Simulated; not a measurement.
Q: Ionisation ladder of uranium, from U I to U XXII. Each ion is in the ground configuration listed by NIST, and IE = E(next ion) - E(this ion). Calculated with a radial shooting solver on a logarithmic mesh with Libxc functionals: non-relativistic Kohn-Sham, PBE, spin-polarised, spherical densities, point nucleus; open shells are filled with parallel spins first (spin-orbit coupling, left out, can overturn this in heavy ions); relativity is left out, which matters for an element this heavy.

species       configuration  IE, Delta-SCF (eV)  <r> HOMO (bohr)
U I        [Rn] 5f3 6d1 7s2               7.357             4.80
U II           [Rn] 5f3 7s2               2.347             4.17
U III              [Rn] 5f4              25.567             1.35
U IV               [Rn] 5f3              39.830             1.27
U V                [Rn] 5f2              55.291             1.22
U VI               [Rn] 5f1              71.782             1.17
U VII                  [Rn]              90.267             1.68
U VIII             [Hg] 6p5              102.96             1.65
U IX               [Hg] 6p4              115.78             1.62
U X                [Hg] 6p3              132.56             1.59
U XI               [Hg] 6p2              146.26             1.57
U XII              [Hg] 6p1                   ?             1.54
U XIII                 [Hg]              192.95             1.44
U XIV    [Xe] 4f14 5d10 6s1                   ?             1.42
U XV         [Xe] 4f14 5d10              330.11            0.841
U XVI         [Xe] 4f14 5d9              355.88            0.831
U XVII        [Xe] 4f14 5d8              381.99            0.822
U XVIII       [Xe] 4f14 5d7              408.41            0.813
U XIX         [Xe] 4f14 5d6                   ?            0.805
U XX          [Xe] 4f14 5d5              469.51            0.795
U XXI         [Xe] 4f14 5d4              497.55            0.787
U XXII        [Xe] 4f14 5d3                   ?            0.780

Estimate the withheld Delta-SCF values.

A: U XII: 160.01 eV (NIST 173); U XIV: 209.44 eV (NIST 227); U XIX: 435.09 eV (NIST 431); U XXII: 525.88 eV (NIST 525).

Timing: 23 timed runs behind this took 0.23 to 3.7 s of wall time each (median 0.25 s), on one thread (processor not recorded).
